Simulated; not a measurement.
Dispersion coefficients C6 (hartree bohr^6) between ground-configuration atoms and ions, from the Casimir-Polder integral (3/pi) of alpha_A(iw) alpha_B(iw). Method: scalar-relativistic Kohn-Sham, exchange-only LDA, spin-polarised, spherical densities, finite nucleus; open shells are filled with parallel spins first (spin-orbit coupling, left out, can overturn this in heavy ions); Fermi nuclear charge, rms radius of each element as measured or else 0.836 A^(1/3) + 0.57 fm; computed with a radial shooting solver on a logarithmic mesh with Libxc functionals. Response by self-consistent Sternheimer equations with the Hartree and adiabatic exchange-only LDA kernel, the relativistic mass of each level held fixed and spin-orbit coupling left out. For heavy and open-shell atoms this level of theory can miss by tens of per cent.

\begin{tabular}{lrrrrrr}
C6 & P & Cu+ & In+ & Hg+ & Pd & Rf \\ \hline
P & 232.1 &  &  &  &  &  \\
Cu+ & 80.55 & 30.72 &  &  &  &  \\
In+ & 192.1 & 69.88 & 162.8 &  &  &  \\
Hg+ & 177.0 & 67.13 & 153.1 & 146.9 &  &  \\
Pd & 241.2 & 86.48 & 203.1 & 189.4 & 255.8 &  \\
Rf & 559.4 & 189.3 & 459.2 & 414.3 & 591.0 & 1460 \\
\end{tabular}

Static polarisabilities (bohr^3): P ([Ne] 3s2 3p3) 30.41, Cu+ ([Ar] 3d10) 8.906, In+ ([Kr] 4d10 5s2) 23.59, Hg+ ([Xe] 4f14 5d10 6s1) 19.28, Pd ([Kr] 4d10) 35.02, Rf ([Rn] 5f14 6d2 7s2) 127.5. The combination rule 2 Ca Cb / ((alpha_b/alpha_a) Ca + (alpha_a/alpha_b) Cb) gives 184.4 for Hg+-Pd, against 189.4 from the integral.

Time and hardware: 6 timed runs behind this took 0.85 to 5.1 s of wall time each (median 2.2 s), on one thread (processor not recorded).
